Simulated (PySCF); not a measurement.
An unknown is described by computed data only.

Formula: C4H5Cl3F2.

| Item | Value |
| --- | --- |
| Dipole | 1.69 D [PBE0/def2-SVPD] |
| Rotational structure | rotational constants A, B, C: 1.418, 0.523, 0.507 GHz [GFN2-xTB] |
| NMR, other nuclei | isotropic shieldings of nuclei other than C and H, by class: 314 (2 F), 479 (3 Cl) ppm [GIAO PBE0/pcSseg-1] |
| Triplet | lowest triplet excitation (Tamm–Dancoff): 5.78 eV [TDA PBE0/def2-SVPD] |
| 13C NMR | chemical shifts (computed TMS as zero) by class: 124.8 (1 C), 121.1 (1 C), 49.4 (1 C), 37.2 (1 C) ppm [GIAO PBE0/pcSseg-1] |
| 1H NMR | chemical shifts (computed TMS as zero) by class: 6.47 (1 H), 2.90 (2 H), 2.31 (2 H) ppm [GIAO PBE0/pcSseg-1] |
| Polarisability | 91.6 au [PBE0/def2-SVPD] |
| UV, strongest line | among the 6 lowest singlet transitions: S3 at 6.81 eV (182 nm, f = 0.016) [TDDFT PBE0/def2-SVPD] |
| UV, first state | lowest singlet excitation: 6.36 eV (195 nm, f = 0.000) [TDDFT PBE0/def2-SVPD] |

Electronic properties: PySCF, gas phase, density fitting. Levels stand in brackets. Isolated species at its GFN2-xTB geometry (one conformer only). NMR values are class means; diastereotopic atoms form classes of their own.

Question: Propose a structure and show how it fits.

Answer: Numbering: `[F:1][CH:2]([F:3])[CH2:4][CH2:5][C:6]([Cl:7])([Cl:8])[Cl:9]`. Its formula, C4H5Cl3F2, gives 0 degrees of unsaturation, so no ring and no π bond. 4 carbons fall into 4 classes; from least to most shielded: CCl3 carbon [C6] (124.8 ppm), CHF2 carbon [C2] (121.1 ppm), chain CH2 carbon [C5] (49.4 ppm), chain CH2 carbon [C4] (37.2 ppm). Hydrogen classes from least to most shielded: 1 H on a CHF2 carbon, C2 (6.47 ppm), 2 H on a chain CH2 carbon, C5 (2.90 ppm), 2 H on a chain CH2 carbon, C4 (2.31 ppm). The other shieldings belong to: 314 ppm, fluorine of a CF2 group [F1/F3]; 479 ppm, chlorine of a CCl3 group [Cl7/Cl8/Cl9]. S1 is mainly HOMO→LUMO (weight 0.97); the largest Löwdin shares of the orbital it empties are 0.35 on a chlorine of a CCl3 group and 0.32 on each of 2 atoms of one kind (chlorine of a CCl3 group), of the orbital it fills 0.24 on each of 3 atoms of one kind (chlorine of a CCl3 group) and 0.24 on the CCl3 carbon. The optimised geometry has point group Cs and is an asymmetric top. Structure: `FC(F)CCC(Cl)(Cl)Cl`. The assignments are read from this structure; whether some other isomer fits the data as well wasn't checked. NMR values of atoms bound to several Cl lack the spin–orbit term that these neighbours bring.

Conformer computed: `[F:1][CH:2]([F:3])[CH2:4][CH2:5][C:6]([Cl:7])([Cl:8])[Cl:9]`: F1–C2–C4–C5 -59°, C2–C4–C5–C6 180°, C4–C5–C6–Cl7 180°.

Wall time of the runs with 14 atoms in the input: PBE0/pcSseg-1 NMR shielding, 95 s; TDDFT PBE0/def2-SVPD, 2.2 min. They ran on one thread (processor not recorded). This isn't a like-for-like benchmark.
